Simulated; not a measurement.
Question: Coulomb parameter of the 4f shell of the erbium ion Er2+ in the model configuration [Xe] 4f10.5 6p1.5, as a second difference U = [E(n + 0.5) + E(n - 0.5) - 2 E(n)] / (0.5)^2 with all orbitals relaxed. "Bare": the charge of the atom changes with n. "Screened": the 6p shell takes up the change at fixed total charge, which measures U(4f,4f) + U(6p,6p) - 2 U(4f,6p). Method: Dirac Kohn-Sham, PBE, spin-unpolarised, spherical densities, finite nucleus; open shells are shared between the two j in proportion to 2j + 1; Fermi nuclear charge, rms radius 5.2516 fm; computed with a radial shooting solver on a logarithmic mesh with Libxc functionals. Estimate both.

Answer: U(bare) = 19.030 eV, U(screened by 6p) = 9.712 eV.

Time and hardware: 5 timed runs behind this needed 0.23 to 0.27 s of wall time each (median 0.24 s), on one thread of Intel Xeon Platinum 8259CL. The hosts were shared, so the times are rough.
